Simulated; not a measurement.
Cu(THT)(NH2) (C₄H₁₀CuNS), relaxed as a singlet with RKS PBE0-D4/def2-SVP, starting from the GFN2-xTB geometry. Force threshold 0.02 eV/Å.

The relaxation made no stability test and no search for a lower SCF solution.

Start:

```xyz
17

Cu    1.347    0.441    1.597
S    -0.460   -0.749    1.254
C    -0.017   -1.623   -0.317
C    -0.799   -0.945   -1.434
C    -0.969    0.517   -1.036
C    -1.505    0.485    0.382
H    -0.279   -2.672   -0.193
H     1.057   -1.529   -0.455
H    -0.270   -1.045   -2.382
H    -1.782   -1.410   -1.537
H    -0.001    1.025   -1.049
H    -1.654    1.043   -1.702
H    -1.431    1.436    0.902
H    -2.532    0.120    0.419
N     2.801    1.495    1.614
H     3.707    1.071    1.764
H     2.785    2.339    2.172
```

```csv
step,energy (eV),largest force component (eV/Å),SCF passes
1,-61246.9322,0.426,19
2,-61246.9639,0.255,23
3,-61246.9734,0.503,21
4,-61246.9817,0.281,23
5,-61246.9862,0.035,23
6,-61246.9869,0.056,23
7 (rejected),-61246.9816,0.471,22
8 (rejected),-61246.9832,0.219,23
9,-61246.9875,0.021,23
10 (rejected),-61246.9868,0.275,22
11,-61246.9879,0.049,23
12,-61246.9883,0.089,23
13,-61246.9887,0.092,23
14,-61246.9892,0.081,23
15,-61246.9897,0.105,23
16,-61246.9902,0.083,23
17,-61246.9907,0.091,23
18,-61246.9913,0.074,23
19,-61246.9917,0.079,23
20,-61246.9921,0.095,23
21,-61246.9926,0.065,23
22,-61246.9930,0.053,23
23,-61246.9932,0.100,23
24,-61246.9935,0.035,24
25,-61246.9937,0.013,24
26,-61246.9938,0.057,23
27,-61246.9939,0.020,15
```

Force components are those of the run's own axes.

End:

Cartesian coordinates in Å:
```
Cu 1.320 0.559 1.613
S -0.494 -0.652 1.262
C 0.001 -1.596 -0.250
C -0.773 -0.987 -1.416
C -1.004 0.486 -1.101
C -1.540 0.529 0.319
H -0.231 -2.658 -0.088
H 1.087 -1.487 -0.363
H -0.227 -1.131 -2.360
H -1.746 -1.495 -1.522
H -0.053 1.043 -1.148
H -1.706 0.957 -1.807
H -1.461 1.513 0.800
H -2.584 0.184 0.376
N 2.736 1.687 1.836
H 3.457 1.538 1.126
H 3.218 1.509 2.721
```

By distances, no bond broke or formed. The bond that changes most is Cu1–N15, from 1.80 to 1.82 Å (atoms count from 1).

The force fell under the threshold at step 25, but the optimiser went on. No frequencies were taken in this run, so the end may be a saddle point.

Run time 2 min (4 threads of Arm Neoverse V1 on a shared host), peak host memory 0.57 GiB.
